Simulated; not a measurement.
Gas-phase electronic energies from the program, PBE0-D4/def2-TZVP geometries. CCSD(T)/CBS adds triple-zeta CCSD(T) − MP2 to the extrapolated MP2 energy (def2 sets, frozen cores). Functionals use def2-TZVPP. B3LYP here is the variant with VWN-RPA as its local correlation; programs differ in this. Elements past krypton have def2 core potentials. For Ge, Te outer-core shells are correlated without core-valence functions, which leaves a few kJ/mol of doubt a bond. Scalar relativity is left out up to krypton. Each species was taken in one conformer, which may not be the lowest.

Reaction (ligand exchange at the Si–Te bond): `O=C[Te][SiH3]` + `[OH][GeH]` → `[SiH3][O][GeH]` + `O=C[TeH]`

Task: Is it downhill or uphill in electronic energy at CCSD(T)/CBS, and by how much? (An estimate is asked.)

Result: The calculation gave: Downhill: ΔE = -30.3 kJ/mol.

Task: What do these levels give: PBE-D4, r2SCAN-D4, PBE0-D4, B3LYP-D4, ωB97X-V, ωB97M-V, B2PLYP, r2SCAN, MP2/def2-TZVPP, HF/def2-QZVPP, MP2/CBS(def2), CCSD/CBS(def2)? (Estimate.)

Result: The calculation gave: PBE-D4 -14.0, r2SCAN-D4 -27.2, PBE0-D4 -20.4, B3LYP-D4 -36.4, ωB97X-V -35.2, ωB97M-V -34.9, B2PLYP -37.4, r2SCAN -27.6, MP2/def2-TZVPP -31.5, HF/def2-QZVPP -63.2, MP2/CBS(def2) -25.3, CCSD/CBS(def2) -35.5 kJ/mol.

Largest T1 diagnostic among the species: 0.016.

From PBE to PBE0 (25 % exact exchange), in def2-TZVPP and without D4, ΔE moves by −6.3 kJ/mol. In def2-TZVPP, CCSD(T) changes the Hartree–Fock value by +25.0 kJ/mol (the triples alone add +5.2 kJ/mol) and MP2 changes it by +30.0 kJ/mol.

Wall-clock times of runs on species here (4 to 8 atoms): PBE-D4/def2-TZVPP single point (4 runs), 0.88 to 2 s each on 2 to 4 threads; r2SCAN-D4/def2-TZVPP single point (4 runs), 1.7 to 4.2 s each on 2 to 4 threads; wB97M-V/def2-TZVPP single point (4 runs), 3.1 to 10 s each on 2 to 4 threads; PBE0-D4/def2-TZVP vibrational analysis (3 runs), 14 to 73 s each on 2 threads. They ran on various AMD EPYC and Arm Neoverse processors (where recorded). Some hosts were shared with other jobs. The program was a development build.
